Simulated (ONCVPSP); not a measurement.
**How hard is this gold ONCV potential?**

Au, optimised norm-conserving Vanderbilt (ONCV), made with ONCVPSP 4.0.1 (PBEsol, scalar-relativistic). Core [Xe] 4f14, reference 5d10 6s1. Waves: 6s: rc 2.48 bohr, ncon 4, nbas 9, qcut 2.6 1/bohr, 1 projector; p scattering state at 0.18 Ha: rc 2.34 bohr, ncon 4, nbas 7, qcut 3.8 1/bohr, 3 projectors, debl 1.9 Ha; 5d: rc 1.60 bohr, ncon 3, nbas 7, qcut 7.5 1/bohr, 1 projector. Local part: polynomial inside 1.16 bohr (lpopt 5, dvloc0 0 Ha). Core correction: polynomial model core, fcfact 0.35.

Question: For each optimised wave give the share of its norm inside rc, the residual kinetic energy above qcut (Ha) and the cutoffs (Ha) for errors of 10, 1, 0.1 and 0.01 mHa per electron.

Answer:

```tsv
wave	norm inside rc	residual KE	10 mHa	1 mHa	0.1 mHa	0.01 mHa
6s	0.418	2.5e-03	2.4	6.7	34.1	40.5
p projector 1	0.286	2.6e-04	2.5	4.0	21.4	27.9
p projector 2	0.149	2.4e-02	16.0	34.3	39.8	55.2
p projector 3	0.111	2.2e-02	9.8	45.9	53.5	77.7
5d	0.579	4.2e-06	15.9	20.4	24.0	27.0
```

The occupied waves need 20 Ha and 34 Ha for 1 and 0.1 mHa. Note: ghosts flagged at negative energy: s at -239.0 eV, p at -196.2 eV, p at -25.6 eV; GHOST(+) flagged for p at 406.4 eV. A true bound ghost makes a file unfit for plane-wave use. 1 of 4 tests not solved or not reliable.

The ONCVPSP run behind this took 4.2 s on one thread (processor not recorded).
